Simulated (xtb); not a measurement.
xtb input (GFN2-xTB):

```bash
xtb mol.xyz --gfn 2 --ohess tight --chrg -1 --uhf 1
```
mol.xyz:
```
3

Mg     0.00596309    -0.00678131     0.00809739
Cl     1.50537732     0.36060747    -1.41360090
Cl    -1.47329136    -0.33877095     1.40360921
```

Output:

```
-----------------------------------------------------------
     |                   =====================                   |
     |                           x T B                           |
     |                   =====================                   |
     |                         S. Grimme                         |
     |          Mulliken Center for Theoretical Chemistry        |
     |                    University of Bonn                     |
      -----------------------------------------------------------

   xtb is free software: you can redistribute it and/or modify it under
   the terms of the GNU Lesser General Public License as published by
   the Free Software Foundation, either version 3 of the License, or
   (at your option) any later version.

   xtb is distributed in the hope that it will be useful,
   but WITHOUT ANY WARRANTY; without even the implied warranty of
   MERCHANTABILITY or FITNESS FOR A PARTICULAR PURPOSE.  See the
   GNU Lesser General Public License for more details.

   Cite this work as:
   * C. Bannwarth, E. Caldeweyher, S. Ehlert, A. Hansen, P. Pracht,
     J. Seibert, S. Spicher, S. Grimme, WIREs Comput. Mol. Sci., 2020, 11,
     e01493. DOI: 10.1002/wcms.1493

   for GFN2-xTB:
   * C. Bannwarth, S. Ehlert and S. Grimme., J. Chem. Theory Comput., 2019,
     15, 1652-1671. DOI: 10.1021/acs.jctc.8b01176
   for GFN1-xTB:
   * S. Grimme, C. Bannwarth, P. Shushkov, J. Chem. Theory Comput., 2017,
     13, 1989-2009. DOI: 10.1021/acs.jctc.7b00118
   for GFN0-xTB:
   * P. Pracht, E. Caldeweyher, S. Ehlert, S. Grimme, ChemRxiv, 2019, preprint.
     DOI: 10.26434/chemrxiv.8326202.v1
   for GFN-FF:
   * S. Spicher and S. Grimme, Angew. Chem. Int. Ed., 2020, 59, 15665-15673.
     DOI: 10.1002/anie.202004239

   for ALPB and GBSA implicit solvation:
   * S. Ehlert, M. Stahn, S. Spicher, S. Grimme, J. Chem. Theory Comput.,
     2021, 17, 4250-4261. DOI: 10.1021/acs.jctc.1c00471

   for ddCOSMO and CPCM-X implicit solvation:
   * M. Stahn, S. Ehlert, S. Grimme, J. Phys. Chem. A,
     2023, XX, XXXX-XXXX. DOI: 10.1021/acs.jpca.3c04382

   for DFT-D4:
   * E. Caldeweyher, C. Bannwarth and S. Grimme, J. Chem. Phys., 2017,
     147, 034112. DOI: 10.1063/1.4993215
   * E. Caldeweyher, S. Ehlert, A. Hansen, H. Neugebauer, S. Spicher,
     C. Bannwarth and S. Grimme, J. Chem. Phys., 2019, 150, 154122.
     DOI: 10.1063/1.5090222
   * E. Caldeweyher, J.-M. Mewes, S. Ehlert and S. Grimme, Phys. Chem. Chem. Phys.
     2020, 22, 8499-8512. DOI: 10.1039/D0CP00502A

   for sTDA-xTB:
   * S. Grimme and C. Bannwarth, J. Chem. Phys., 2016, 145, 054103.
     DOI: 10.1063/1.4959605

   in the mass-spec context:
   * V. Asgeirsson, C. Bauer and S. Grimme, Chem. Sci., 2017, 8, 4879.
[...]
molecular quadrupole (traceless):
                xx          xy          yy          xz          yz          zz
 q only:       -6.761      -4.533      11.484      18.261       4.287      -4.723
  q+dip:       -7.595      -5.092      12.901      20.514       4.816      -5.306
   full:       -7.806      -5.234      13.259      21.084       4.950      -5.453

           -------------------------------------------------
          |                Geometry Summary                 |
           -------------------------------------------------

      molecular mass/u    :       95.2109268
   center of mass at/Å    :        0.0127884       0.0048667      -0.0006902
  moments of inertia/u·Å² :        0.8763988E-04   0.3818669E+03   0.3818670E+03
rotational constants/cm⁻¹ :        0.1923511E+06   0.4414531E-01   0.4414530E-01

 * 2 selected distances

     #   Z          #   Z                                           value/Å
     1  12 Mg       2  17 Cl                                      2.3218288 (max)
     1  12 Mg       3  17 Cl                                      2.3195291 (min)

 * 1 distinct bonds (by element types)

   Z      Z             #   av. dist./Å        max./Å        min./Å
  12 Mg  17 Cl          2     2.3206789     2.3218288     2.3195291

           -------------------------------------------------
          |               Frequency Printout                |
           -------------------------------------------------
 vibrational frequencies (cm⁻¹)
eigval :        0.00     0.00     0.00     0.00     0.00    52.90
eigval :       52.91   161.44   305.52
 reduced masses (amu)
   1: 32.60   2: 32.61   3: 32.61   4: 35.45   5: 35.45   6: 27.15   7: 27.15   8: 35.45
   9: 27.15
 IR intensities (km·mol⁻¹)
   1: 10.35   2: 10.29   3: 10.24   4:  0.00   5:  0.00   6: 10.18   7: 10.17   8:  0.00
   9:131.29
 Raman intensities (Ä⁴*amu⁻¹)
   1:  0.00   2:  0.00   3:  0.00   4:  0.00   5:  0.00   6:  0.00   7:  0.00   8:  0.00
   9:  0.00
 output can be read by thermo (or use thermo option).
 writing <g98.out> molden fake output.
 recommended (thermochemical) frequency scaling factor: 1.0
           -------------------------------------------------
          |             Thermodynamic Functions             |
           -------------------------------------------------

din symmetry found (for desy threshold:  0.10E+00) used in thermo

          ...................................................
          :                      SETUP                      :
          :.................................................:
          :  # frequencies                           4      :
          :  # imaginary freq.                       0      :
          :  linear?                              true      :
          :  only rotor calc.                    false      :
          :  symmetry                              din      :
          :  rotational number                       2      :
          :  scaling factor                  1.0000000      :
          :  rotor cutoff                   50.0000000 cm⁻¹ :
          :  imag. cutoff                  -20.0000000 cm⁻¹ :
          :.................................................:

    mode    ω/cm⁻¹     T·S(HO)/kcal·mol⁻¹    T·S(FR)/kcal·mol⁻¹   T·S(vib)
Note: The following floating-point exceptions are signalling: IEEE_UNDERFLOW_FLAG IEEE_DENORMAL
normal termination of xtb
   ------------------------------------------------------------------------
       1     52.90    -1.40308 ( 55.61%)    -1.03949 ( 44.39%)    -1.24169
       2     52.91    -1.40300 ( 55.63%)    -1.03944 ( 44.37%)    -1.24167
       3    161.44    -0.75517 ( 99.09%)    -0.70920 (  0.91%)    -0.75475
   ------------------------------------------------------------------------

   temp. (K)  partition function   enthalpy   heat capacity  entropy
                                   cal/mol     cal/K/mol   cal/K/mol   J/K/mol
 298.15  VIB   47.2                 1690.901      6.625     12.248
         ROT  0.235E+04              592.502      1.987     17.410
         INT  0.111E+06             2283.403      8.612     29.658
         TR   0.899E+27             1481.254      4.968     39.554
         TOT                        3764.6569    13.5803    69.2118   289.5821

       T/K    H(0)-H(T)+PV         H(T)/Eh          T*S/Eh         G(T)/Eh
   ------------------------------------------------------------------------
    298.15    0.599936E-02    0.730422E-02    0.328848E-01   -0.255805E-01
   ------------------------------------------------------------------------

         :::::::::::::::::::::::::::::::::::::::::::::::::::::
         ::                  THERMODYNAMIC                  ::
         :::::::::::::::::::::::::::::::::::::::::::::::::::::
         :: total free energy          -9.991486756329 Eh   ::
         ::.................................................::
         :: total energy               -9.965906218409 Eh   ::
         :: zero point energy           0.001304852510 Eh   ::
         :: G(RRHO) w/o ZPVE           -0.026885390431 Eh   ::
         :: G(RRHO) contrib.           -0.025580537920 Eh   ::
         :::::::::::::::::::::::::::::::::::::::::::::::::::::

optimized geometry written to: xtbopt.xyz

           -------------------------------------------------
          | TOTAL ENERGY               -9.965906218409 Eh   |
          | TOTAL ENTHALPY             -9.958602003286 Eh   |
          | TOTAL FREE ENERGY          -9.991486756329 Eh   |
          | GRADIENT NORM               0.000175006714 Eh/α |
          | HOMO-LUMO GAP               7.304157483266 eV   |
           -------------------------------------------------

------------------------------------------------------------------------
------------------------------------------------------------------------
 total:
 SCF:
 ANC optimizer:
 analytical hessian:
```
